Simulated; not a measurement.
A set of 12 reactions (group exchange), with CCSD(T)/CBS values in kJ/mol:

| reaction | ΔE |
| --- | --- |
| `CO[SiH2][SiH3]` + `O[SiH2]S` → `O[SiH](S)[SiH2][SiH3]` + CH₃OH | 80.4 |
| `C[NH][Al]([CH3])[F]` + `CC(F)I` → `[CH3][Al]([F])[I]` + `CNC(C)F` | -92.1 |
| `C=C[N]([GeH3])[SiH2]Cl` + `BC(F)Cl` → `B[C](F)(Cl)[GeH3]` + `C=CN[SiH2]Cl` | 33.2 |
| `NC[SiH2]Cl` + `C[SiH](N)S` → `C[SiH](S)[SiH2]Cl` + `NCN` | 106.7 |
| `C=C(C)[TeH]` + `FCCl` → `FC(Cl)[TeH]` + `C=CC` | 25.0 |
| `C=CB[SeH]` + `C=CC=[Se]` → `C=CC(=[Se])[SeH]` + `BC=C` | 111.0 |
| `CCOB(Cl)Cl` + `O=CO` → `OB(Cl)Cl` + `CCOC=O` | -5.5 |
| `F[SiH2][SiH2]S` + `C=S` → `F[SiH2]C=S` + `[SiH3]S` | -11.0 |
| `C[SiH2]SC#N` + `F[SiH2][SiH3]` → `C[SiH2][SiH2]F` + `N#CS[SiH3]` | 14.4 |
| `[SiH3]B1C[SiH]1[SiH3]` + `NCCS` → `NCC([SiH3])S` + `[SiH3]B1C[SiH2]1` | 16.4 |
| `CC[Si]O` + CH₄ → `C[Si]O` + `CC` | -1.4 |
| `[CH3][Sn]([F])([F])[F]` + Br₂ → `[CH3][Sn]([F])([F])[Br]` + `FBr` | 104.0 |

Program: an electronic-structure code. Geometries: PBE0-D4/def2-TZVP. ΔE: electronic, gas phase. CCSD(T)/CBS adds triple-zeta CCSD(T) − MP2 to the extrapolated MP2 energy (def2 sets, frozen cores). This one scheme is used for every species. DFT in def2-TZVPP. B3LYP here is the variant with VWN-RPA as its local correlation; programs differ in this. Elements past krypton have def2 core potentials. For Br, Ge, I, Se, Sn, Te outer-core shells are correlated without core-valence functions, which leaves a few kJ/mol of doubt a bond. Scalar relativity is left out up to krypton. One conformer a species, not always the lowest. Close contacts that the SMILES don't draw, and that count in the energies: Cl···B 2.15 Å in `BC(F)Cl`; Cl···B 2.11 Å in `B[C](F)(Cl)[GeH3]`.

Problem. Give the mean, mean absolute and largest difference (level minus CCSD(T)/CBS, kJ/mol) for: r2SCAN-D4, PBE0-D4, B3LYP-D4, ωB97X-V, PBE, r2SCAN, PBE0, HF/def2-TZVPP, MP2/def2-TZVPP, CCSD/def2-TZVPP, SCS-MP2/def2-QZVPP, HF/CBS(def2), MP2/CBS(def2), CCSD/CBS(def2). (Estimate.)

Solution. Computed: 
| level | mean | mean absolute | largest |
| --- | --- | --- | --- |
| r2SCAN-D4 | -1.6 | 3.6 | -7.2 |
| PBE0-D4 | -2.7 | 6.2 | -16.9 |
| B3LYP-D4 | -1.0 | 3.3 | -8.1 |
| ωB97X-V | -1.8 | 2.8 | -7.5 |
| PBE | -3.8 | 8.3 | -20.7 |
| r2SCAN | -1.6 | 3.5 | -8.5 |
| PBE0 | -2.6 | 6.2 | -13.4 |
| HF/def2-TZVPP | 1.4 | 7.9 | 30.3 |
| MP2/def2-TZVPP | 0.5 | 4.5 | -8.6 |
| CCSD/def2-TZVPP | 0.5 | 1.9 | 6.1 |
| SCS-MP2/def2-QZVPP | 0.8 | 4.5 | 12.9 |
| HF/CBS(def2) | 1.9 | 8.3 | 32.5 |
| MP2/CBS(def2) | 0.5 | 4.3 | 9.3 |
| CCSD/CBS(def2) | 0.5 | 1.5 | 4.1 |

The largest T1 diagnostic in the set is 0.018, for `C=CC=[Se]` (customary mark 0.02).

CCSD(T)/CBS is a level of theory with its own doubt, and the functionals carry their triple-zeta basis error, so these figures describe this set and don't rank the functionals.

Wall times of runs on species here (2 to 14 atoms): PBE0-D4/def2-TZVPP single point (48 runs), 0.25 to 39 s each on 2 to 4 threads, plus one NVIDIA H100 GPU for one of the runs; wB97X-V/def2-TZVPP single point (48 runs), 0.75 to 55 s each on 2 to 4 threads, plus one NVIDIA H100 GPU for one of the runs; MP2/def2-QZVPP single point (38 runs), 5.5 to 66 s each on 2 to 4 threads, plus one NVIDIA H100 GPU for 2 of the runs; PBE0-D4/def2-TZVP vibrational analysis (38 runs), 1.7 s to 4.2 min each on 2 to 4 threads. They ran on various AMD EPYC, Arm Neoverse and Intel Xeon processors (where recorded). Some hosts and some GPUs were shared, so the times are rough. The program was a development build.
